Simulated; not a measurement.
Reaction (formal exchange of groups at the Al–C bond): `C[CH2][AlH2]` + `FCOCS` → `[AlH2][CH2]OCS` + `CCF`

Calculated with an electronic-structure code (gas phase, PBE0-D4/def2-TZVP geometries, no zero-point term in ΔE). CCSD(T)/CBS is the MP2 limit (def2-TZVPP, def2-QZVPP) plus CCSD(T) − MP2 in def2-TZVPP, frozen cores. Functionals use def2-TZVPP. B3LYP here is the variant with VWN-RPA as its local correlation; programs differ in this. One conformer a species, not always the lowest.

```csv
level,ΔE (kcal/mol),difference from CCSD(T)/CBS
r2SCAN-D4,5.0,0.1
PBE0-D4,5.1,0.2
B3LYP-D4,4.1,-0.8
PBE,4.6,-0.3
r2SCAN,5.1,0.2
PBE0,5.3,0.4
B3LYP,4.5,-0.4
HF/def2-TZVPP,6.0,1.1
SCS-MP2/def2-TZVPP,5.5,0.6
CCSD/def2-TZVPP,5.6,0.7
CCSD(T)/def2-TZVPP,5.4,0.5
HF/def2-QZVPP,5.9,1.0
MP2/def2-QZVPP,5.4,0.5
HF/CBS(def2),5.9,1.0
MP2/CBS(def2),5.2,0.3
CCSD/CBS(def2),5.1,0.2
CCSD(T)/CBS,4.9,0
```

Largest T1 diagnostic among the species: 0.012.

CCSD(T)/CBS has its own doubt, a few kJ/mol and more with outer-core shells, so smaller differences from it don't rank the levels.

Wall-clock times of runs on species here: PBE0-D4/def2-TZVP vibrational analysis (3 runs), 30 to 97 s each. They ran on 2 to 4 threads of Intel Xeon Platinum 8375C (where recorded). Some shared hosts; development build.
